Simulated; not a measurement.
The input:
Input:
```yaml
crystal:
  periodic: [false, false, false]
  atoms:
    - {symbol: I, position_ang: [0.00000000, 0.00000000, 0.00000000]}
basis:
  gaussian:
    orbitals: def2-TZVP
hamiltonian:
  xc: cam_b3lyp
total_charge: 1
magnetization: {spin_polarized: true, initial_magnetization: 2}
```

Question: What does this run give for the <S^2>, number of basis functions, total energy?

Answer: 
The <S^2> comes out as 2.003, the number of basis functions comes out as 50 and the total energy comes out as -297.2962 Eh.
